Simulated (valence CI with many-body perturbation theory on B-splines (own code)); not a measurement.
**Fl XI: magnetic and hyperfine properties of the levels**

Method: configuration interaction combined with many-body perturbation theory (CI+MBPT): four valence electrons over a frozen Dirac-Fock core [Rn] 5f14, radial functions for each j: 7 s, 7 p, 8 d, 6 f, 4 g, 1 h, with the one-electron correlation potential Σ1 (screened to all orders), the two-electron term Σ2, the three-electron term Σ3, Breit, model QED; selected single and double excitations, second order for the rest, scaled by the run's own slope (own B-spline code, finite nucleus).

No measured levels were compared; by estimate terms of the open shell hold to 2 to 4 % of their energy, and close levels can change places. Excitations out of the core, of the other parity, are not computed and may begin above about 42.3 eV (a cautious bound); beyond it only levels of the ground parity were kept, without lifetimes. The start configuration was taken from a lighter ion of the sequence.

A/g_I is the dipole constant over the nuclear g factor μ/I (μ in nuclear magnetons, uniformly magnetised nucleus), B/Q the quadrupole constant per barn. Both hold the static response of the core; the bare values leave it out. Large factors of s and p1/2 electrons are usually good to 5 to 10 %; those of open d and f shells near neutrality can be off by tens of per cent, and small factors of p3/2, d and f electrons come from cancelling terms and can be off by a factor of two or in sign, in half-filled shells by more. B is blank for J = 1/2, where it vanishes, and for nearly pure S terms. Energies count from the lowest level. Levels with J = 0 are left out.

Levels are named by their leading jj configuration (3d3/2^4 stands for four electrons in 3d with j = 3/2), which in mixed levels can hold well under half, so a name can repeat and another be missing. Letters in brackets count levels of one name in rising energy.

| Level | E (cm⁻¹) | g | A/g_I (MHz) | A/g_I bare | B/Q (MHz/b) | B/Q bare |
| --- | --- | --- | --- | --- | --- | --- |
| (6d3/2^3 6d5/2) J=1 | 38180 | 1.500 | -4130 | -940 | 1140 | 860 |
| (6d3/2^3 6d5/2) J=2 | 52073 | 1.255 | -1630 | 1870 | 4090 | 3330 |
| (6d3/2^3 6d5/2) J=4 | 52423 | 1.085 | 710 | 3530 | -413 | -1390 |
| (6d3/2^3 6d5/2) J=3 | 56423 | 1.161 | -595 | 2930 | 3230 | 2260 |
| (6d3/2^2 6d5/2^2) J=2 [a] | 87820 | 1.215 | -258 | 618 | 2490 | 2440 |
| (6d3/2^2 6d5/2^2) J=4 [a] | 90264 | 1.156 | -96.4 | 2710 | -2120 | -2470 |
| (6d3/2^2 6d5/2^2) J=3 [a] | 91416 | 1.155 | 136 | 2130 | 929 | 824 |
| (6d3/2^2 6d5/2^2) J=5 | 97018 | 1.086 | 1020 | 3210 | 3250 | 2480 |
| (6d3/2^2 6d5/2^2) J=1 | 98655 | 1.137 | -1690 | 2420 | 739 | 491 |
| (6d3/2^2 6d5/2^2) J=6 | 101140 | 1.083 | 869 | 3430 | 4130 | 3060 |
| (6d3/2^2 6d5/2^2) J=3 [b] | 104290 | 1.093 | 754 | 3920 | 901 | 693 |
| (6d3/2^2 6d5/2^2) J=2 [b] | 104810 | 1.114 | 1480 | 4030 | 1880 | 1500 |
| (6d3/2^2 6d5/2^2) J=4 [b] | 105500 | 1.035 | 1450 | 3550 | -897 | -540 |
| (6d3/2^2 6d5/2^2) J=2 [c] | 117950 | 0.987 | 2630 | 5420 | -742 | -863 |
| (6d3/2^2 6d5/2^2) J=4 [c] | 122690 | 1.211 | -977 | 2230 | 6720 | 5820 |
| (6d3/2^2 6d5/2^2) J=2 [d] | 133520 | 1.177 | -285 | 3250 | -2430 | -1900 |
| (6d3/2 6d5/2^3) J=3 [a] | 140120 | 1.178 | 300 | 1760 | 812 | 1220 |
| (6d3/2 6d5/2^3) J=4 [a] | 140160 | 1.147 | 672 | 2430 | -4080 | -3900 |
| (6d3/2 6d5/2^3) J=1 [a] | 144900 | 0.926 | 3270 | 2520 | 1210 | 706 |
| (6d3/2 6d5/2^3) J=5 | 146910 | 1.146 | 519 | 3010 | -2550 | -2310 |
| (6d3/2 6d5/2^3) J=6 | 148830 | 1.083 | 1120 | 3180 | 5960 | 5490 |
| (6d3/2 6d5/2^3) J=2 [a] | 153280 | 1.041 | 1650 | 3900 | 3140 | 2180 |
| (6d3/2 6d5/2^3) J=3 [b] | 156270 | 1.091 | 1090 | 3280 | 1830 | 2330 |
| (6d3/2 6d5/2^3) J=1 [b] | 168880 | 1.307 | -13700 | -9320 | -2370 | -1810 |
| (6d3/2 6d5/2^3) J=3 [c] | 170070 | 1.068 | 1320 | 3510 | 5000 | 4020 |
| (6d3/2^3 7s) J=1 | 170830 | 0.400 | -88900 | -82300 | -2560 | -2290 |
| (6d3/2 6d5/2^3) J=4 [b] | 172140 | 1.050 | 1980 | 3990 | 5500 | 5170 |
| (6d3/2 6d5/2^3) J=2 [b] | 174660 | 1.129 | 6650 | 8750 | -6230 | -5130 |
| (6d3/2^3 7s) J=2 | 177200 | 1.097 | 91300 | 86300 | -4960 | -4550 |
| (6d5/2^4) J=4 | 197770 | 1.163 | 637 | 2620 | -4600 | -3580 |
| (6d5/2^4) J=2 | 206980 | 1.077 | 1010 | 1720 | 2470 | 1670 |
| (6d3/2^2 6d5/2 7s) J=3 [a] | 210620 | 1.232 | 55000 | 52800 | -2020 | -2240 |
| (6d3/2^2 6d5/2 7s) J=2 [a] | 213400 | 1.278 | 28000 | 28400 | 772 | 395 |
| (6d3/2^2 6d5/2 7s) J=1 [a] | 218420 | 1.869 | 78600 | 75700 | 1260 | 829 |
| (6d3/2^2 6d5/2 7s) J=4 [a] | 221350 | 1.173 | 31600 | 31700 | 2830 | 1740 |
| (6d3/2^2 6d5/2 7s) J=5 | 224990 | 1.176 | 44400 | 43600 | 4590 | 3140 |

The calculation behind this took 10 min of wall time on one thread of Intel Xeon at 2.3 GHz. The host was shared with other jobs.
